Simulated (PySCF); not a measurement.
C7H10O (charge +1 and doublet state).
Atom-mapped SMILES: `[CH3:1][O:2][C+:3]1[CH:4][CH:5]=[C:6]([CH3:7])[CH2:8]1` (hydrogens: H9, H10, H11 on C1; H12 on C4; H13 on C5; H14, H15, H16 on C7; H17, H18 on C8)

Cartesian coordinates in Å at the GFN2-xTB level; atoms count from 1:
```xyz
18
C7H10O angstrom
C      2.9372    0.4254    0.3161
O      2.1585   -0.6511   -0.1782
C      0.8683   -0.6022   -0.1849
C      0.0548   -1.6397   -0.6634
C     -1.2849   -1.2697   -0.5277
C     -1.3855   -0.0058    0.0342
C     -2.6084    0.7237    0.3580
C     -0.0062    0.5186    0.2914
H      3.9762    0.1195    0.2073
H      2.7209    0.6170    1.3700
H      2.7612    1.3365   -0.2608
H      0.4204   -2.5654   -1.0675
H     -2.1187   -1.8826   -0.8190
H     -2.9968    0.3788    1.3231
H     -2.4375    1.7944    0.4420
H     -3.3943    0.5156   -0.3674
H      0.1780    1.4458   -0.2598
H      0.1483    0.7475    1.3501
```

The hyperfine couplings belong to this conformer and change with its torsions.

Method: PySCF 2.14.0, UKS B3LYP, pcH-1 on C H O, non-relativistic, mean-field spin-orbit, GIAO. The structure is a single GFN2-xTB conformer in the gas phase; no vibrational or solvent corrections. Couplings are sensitive to structure, and on GFN2-xTB geometries they can be far from those on DFT ones, by a factor of two or more for some ions and for spin on atoms past the first row. The SCF solution wasn't tested for stability.

The Mulliken spin populations are largest on C6 (+0.46), C4 (+0.24), C3 (+0.21) and O2 (+0.14). Three atoms exceed +0.15.

**Question.** McConnell's relation a(H) = Q·ρ ties the coupling of a proton on a planar π carbon to the spin population of that carbon. What Q do the computed values give?

**Answer.** 
```tsv
H	C	ρ(C)	a(H) (G)	a/ρ (G)
H12	C4	+0.236	-6.62	-28.0
```

One proton gives one ratio, Q = -28.0 G, and no test of linearity. In every row coupling and population have opposite signs.

Couplings in gauss use g_iso = 2.0031.

The SMILES draws the unpaired electron on C4; the largest computed Mulliken spin population is on C6 (0.46 against 0.24).

Time and hardware: the PySCF run behind this (18 atoms in its input) needed 92 s on one thread of Arm Neoverse V2, with a peak memory of 0.96 GiB. The host was shared with other jobs.
